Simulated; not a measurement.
Compare A (`C=[CH][Al]([F])[F]`) with its isomer B (`F/C=[C](\F)[AlH2]`).

Computed with an electronic-structure code on PBE0-D4/def2-TZVP structures; ΔE is electronic, products minus reactants. CCSD(T)/CBS adds triple-zeta CCSD(T) − MP2 to the extrapolated MP2 energy (def2 sets, frozen cores). DFT in def2-TZVPP. B3LYP here is the variant with VWN-RPA as its local correlation; programs differ in this. One conformer a species, not always the lowest.

A:

```xyz
8

C     0.2953    1.2926    0.4486
C    -0.4130    0.1643    0.5335
Al   -0.0804   -1.2870   -0.6724
F    -0.9171   -2.6985   -0.6172
F     1.0857   -1.1403   -1.8207
H     1.0753    1.4297   -0.2960
H     0.1312    2.1347    1.1177
H    -1.1770    0.1045    1.3065
```

B:

Z-matrix (Å, degrees):
```
C
C 1 1.334
F 1 1.328 2 123.9
H 1 1.084 2 122.3 3 -180.0
Al 2 1.948 1 120.0 3 -180.0
F 2 1.351 1 118.0 3 -0.0
H 5 1.583 2 115.1 1 -0.0
H 5 1.579 2 120.6 1 180.0
```

(1) Which is lower in electronic energy at CCSD(T)/CBS, and by how much? (An estimate is asked.)

(2) Give E(B) − E(A) in kJ/mol with LDA (SPW92), BLYP-D4, CCSD/def2-TZVPP, PBE0-D4, CCSD(T)/def2-TZVPP, B3LYP-D4, PBE-D4. (Estimate.)

(3) Does the order hold for the free energy at 298.15 K (harmonic terms from PBE0-D4)? (Best estimate.)

Largest T1 diagnostic: 0.013.

Results:

(1) The calculation gave: A, by 549.7 kJ/mol.

(2) The program gave: LDA (SPW92) 483.4, BLYP-D4 512.4, CCSD/def2-TZVPP 544.3, PBE0-D4 511.2, CCSD(T)/def2-TZVPP 540.9, B3LYP-D4 523.3, PBE-D4 496.7. None reverses the order clearly.

(3) The program gave: Yes: G(B) − G(A) = +532.9 kJ/mol, for one conformer each.

From r2SCAN to r2SCAN0 (25 % exact exchange), in def2-TZVPP and without D4, E(B) − E(A) moves by +8.4 kJ/mol. Leaving LDA and LC-ωPBE aside and taking each functional with its dispersion term where it has one, the values, not all of them listed here, spread over 44.0 kJ/mol, from revPBE-D4 to B2PLYP. LDA lies −13.2 kJ/mol from PBE without D4.

Wall-clock times of runs on species here (8 atoms): BLYP-D4/def2-TZVPP single point (2 runs), 1.9 to 2 s each on 2 to 4 threads; PBE-D4/def2-TZVPP single point (2 runs), 2.5 s each on 2 to 4 threads; LC-wPBE/def2-TZVPP single point, 2.8 s on 4 threads; B3LYP-D4/def2-TZVPP single point (2 runs), 4.3 to 4.4 s each on 2 to 4 threads; PBE0-D4/def2-TZVP relaxation (2 runs), 22 to 28 s each on 2 to 4 threads; PBE0-D4/def2-TZVP vibrational analysis (2 runs), 1.9 to 2 min each on 2 to 4 threads. The processor wasn't recorded. The program was a development build.
